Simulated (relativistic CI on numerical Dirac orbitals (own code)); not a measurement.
Electric-dipole lines of Sg LXXI

Method of calculation: Dirac-Coulomb-Breit CI, orbitals from a KLI potential per configuration, model QED, unscaled Slater integrals (own radial code, finite nucleus).

CI space (outside the closed core [Ar] 3d10): 4s2 4p6, 4s2 4p5 4d, 4s2 4p5 4f, 4s 4p6 4d, 4s 4p6 4f, 4s2 4p5 5s, 4p6 4d 4f, 4s2 4p5 5p, 4s2 4p5 5d, 4s 4p6 5s, 4s2 4p5 5f, 4s2 4p5 5g, 4s 4p6 5p, 4p6 4f 5s, 4s 4p6 5d, 4s2 4p5 6s, 4s 4p6 5f, 4s2 4p5 6p, 4s 4p6 5g, 4s2 4p5 6d, 4s2 4p5 6f, 4p6 4d2, 4p5 4d3, 4p5 4d2 4f, 4p5 4d2 5s, 4p5 4d2 5p, 4p6 4f2, 4p5 4d 4f2, 4p5 4f3, 4p5 4f2 5s, 4p5 4f2 5p, 4p6 4d 5s, 4p5 4d 4f 5s, 4p5 4d 5s2, 4p5 4d 5s 5p. Double excitations out of closed p, d and f shells are left out; levels of such configurations are missing from the list, as are those of other unlisted configurations, and high levels can miss mixing partners. These lack a partner that the ground configuration has and come out too high: 4s2 4p5 5d, 4s2 4p5 5f, 4s2 4p5 5g, 4s2 4p5 6s, 4s2 4p5 6p.

```
λ vac (nm)                  Lower                  Upper   A (s⁻¹)  E lower (eV)  E upper (eV)
   0.53122       4s2 4p6 1S_0 [1]  4s2 4p5 5d 1P°_1 [47]  8.05e+13          0.00       2333.94
   0.56350   4s2 4p5 4d 3P°_1 [3]   4s2 4p5 5f 3D_2 [57]  4.36e+13        278.32       2478.57
   0.56402   4s2 4p5 4d 3D°_2 [5]   4s2 4p5 5f 3F_3 [59]  5.65e+13        283.08       2481.31
   0.56442   4s2 4p5 4d 3F°_3 [4]   4s2 4p5 5f 3G_4 [56]  7.05e+13        280.43       2477.10
   0.59161  4s2 4p5 4d 3P°_2 [20]  4s2 4p5 5f 3D_3 [237]  7.25e+13       1074.44       3170.14
   0.59166   4s2 4p5 4d 3F°_4 [6]   4s2 4p5 5f 3G_5 [62]  7.81e+13        399.92       2495.47
   0.59198   4s2 4p5 4d 1D°_2 [7]   4s2 4p5 5f 1F_3 [64]  6.46e+13        404.28       2498.67
   0.59222  4s2 4p5 4d 3F°_3 [21]  4s2 4p5 5f 3G_4 [240]  7.80e+13       1078.63       3172.17
   0.59375   4s2 4p5 4d 3D°_3 [8]   4s2 4p5 5f 3F_4 [66]  6.90e+13        413.05       2501.19
   0.60350   4s2 4p5 4d 1P°_1 [9]   4s2 4p5 5f 1D_2 [63]  6.15e+13        442.69       2497.10
   0.66139   4s2 4p5 4f 3D_1 [10]  4s2 4p5 5g 3F°_2 [68]  1.12e+14        722.66       2597.26
   0.66283   4s2 4p5 4f 3D_2 [12]  4s2 4p5 5g 3F°_3 [71]  1.03e+14        732.69       2603.22
   0.66301   4s2 4p5 4f 3G_4 [11]  4s2 4p5 5g 3H°_5 [70]  1.34e+14        731.60       2601.62
   0.66325   4s2 4p5 4f 3F_3 [13]  4s2 4p5 5g 3G°_4 [72]  1.19e+14        737.43       2606.77
   0.67380   4s2 4p5 4f 3G_5 [14]  4s2 4p5 5g 3H°_6 [73]  1.36e+14        767.37       2607.45
   0.67388   4s2 4p5 4f 1F_3 [15]  4s2 4p5 5g 1G°_4 [75]  1.25e+14        772.93       2612.77
   0.67492   4s2 4p5 4f 3F_4 [16]  4s2 4p5 5g 3G°_5 [77]  1.28e+14        778.91       2615.91
   0.67548   4s2 4p5 4f 1D_2 [17]  4s2 4p5 5g 1F°_3 [76]  1.21e+14        779.53       2615.04
   0.71670       4s2 4p6 1S_0 [1]  4s2 4p5 5s 1P°_1 [35]  3.91e+13          0.00       1729.92
    1.2666       4s2 4p6 1S_0 [1]  4s2 4p5 4d 3D°_1 [19]  2.84e+13          0.00        978.87
    1.3723   4s2 4p5 4d 1D°_2 [7]    4s 4p6 4d 1D_2 [25]  1.14e+13        404.28       1307.73
    1.3835   4s2 4p5 4d 3F°_3 [4]    4s 4p6 4d 3D_2 [23]  1.97e+13        280.43       1176.62
    1.3859   4s2 4p5 4f 3G_5 [14]   4s 4p6 4f 3F°_4 [32]  1.78e+13        767.37       1661.97
    1.3861   4s2 4p5 4f 3G_4 [11]   4s 4p6 4f 3F°_3 [31]  1.84e+13        731.60       1626.09
    1.3871   4s2 4p5 4d 3F°_4 [6]    4s 4p6 4d 3D_3 [24]  1.76e+13        399.92       1293.75
    1.3895   4s2 4p5 4d 3P°_1 [3]    4s 4p6 4d 3D_1 [22]  1.25e+13        278.32       1170.63
    1.4078   4s2 4p5 4d 3D°_3 [8]    4s 4p6 4d 3D_3 [24]  7.73e+12        413.05       1293.75
    2.7481   4s2 4p5 4d 3F°_3 [4]   4s2 4p5 4f 3G_4 [11]  1.66e+12        280.43        731.60
    2.8007       4s2 4p6 1S_0 [1]   4s2 4p5 4d 1P°_1 [9]  4.49e+12          0.00        442.69
    3.3741   4s2 4p5 4d 3F°_4 [6]   4s2 4p5 4f 3G_5 [14]  9.72e+11        399.92        767.37
```

Terms are leading LS components. Brackets give the number of a level in order of energy, since labels repeat. The list gives strong lines, with weight on those to low levels, without lines whose two gauges differ by over a factor of 2.5, among the lowest 400 of 2891 levels, so that lines to higher ones, which can be the strongest, are missing. Levels whose partners in the same complex of configurations lie outside the list can be far off, and so can their lines. Rates are taken at the computed energies, electric ones in the length gauge.

At this charge energies of transitions that change n are usually good to better than 1 %, and those within a shell (Δn = 0) to a few per cent.

LS names give the leading component of a level, which can be under half, so a name can repeat, a term be missing and a line seem to break the LS rules.

The run behind this took 4.6 s of wall time on one thread of Arm Neoverse V1. The host was shared with other jobs, which can slow a run.
